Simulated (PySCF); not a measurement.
As2, triplet, geometry from GFN2-xTB (a higher spin typed on purpose: for a closed-shell molecule this is an excited state); PySCF with CAMB3LYP/pcseg-1.

This input is right and runs as meant.

The PySCF input:
```python
from pyscf import gto, scf, dft

mol = gto.M(
    atom='''
As   -0.000000   -0.000000   -1.127166
As    0.000000    0.000000    1.127166
''',
    basis='pcseg-1',
    charge=0,
    spin=2,
    verbose=3,
)

mf = dft.UKS(mol)
mf.xc = 'camb3lyp'
mf.kernel()
```

It converges to -4471.43654 Eh.

Edit:
```diff
     charge=0,
-    spin=2,
+    spin=4,
 )
```

### Question
What does the program do after this edit?

### Answer
The spin was typed as 4, another state of the same parity. The run ends without an error, but with the wrong result: -4471.38671 Eh against -4471.43654 Eh for the correct input (31.27 kcal/mol). Signs: electrons (alpha, beta) 35, 31 in place of 34, 32; <S^2> 6.01 in place of 2.00.

Edit:
```diff
-mf = dft.UKS(mol)
+mf = dft.RKS(mol)
 mf.xc = 'camb3lyp'
```

### Question
What happens when this is run?

### Answer
A restricted method was typed for an open shell. The run ends without an error, but with the result of another method (restricted open-shell): -4471.41425 Eh against -4471.43654 Eh for the correct input (13.98 kcal/mol). The unrestricted run is almost free of spin contamination (<S^2> 2.005), so the restriction alone should cost far less than this: the restricted run has most likely settled on a different, higher triplet occupation.

Edit:
```diff
     charge=0,
-    spin=2,
 )
```

### Question
What happens when this is run?

### Answer
spin was left out for an open shell. The run ends without an error, but with the wrong result: -4471.49121 Eh against -4471.43654 Eh for the correct input (-34.31 kcal/mol). Signs: electrons (alpha, beta) 33, 33 in place of 34, 32; <S^2> 0.00 in place of 2.00.

Edit:
```diff
 mf = dft.UKS(mol)
-mf.xc = 'camb3lyp'
+mf0 = mf
+mf = mf0.density_fit(auxbasis='def2-universal-jkfit')
+mf0.xc = 'camb3lyp'
 mf.kernel()
```

### Question
What does the program do after this edit?

### Answer
xc was set on the first object after density_fit() had made a second one. The run ends without an error, but with the wrong result: -4464.67199 Eh against -4471.43654 Eh for the correct input (6.76 Eh). Signs: functional in use LDA,VWN in place of camb3lyp.
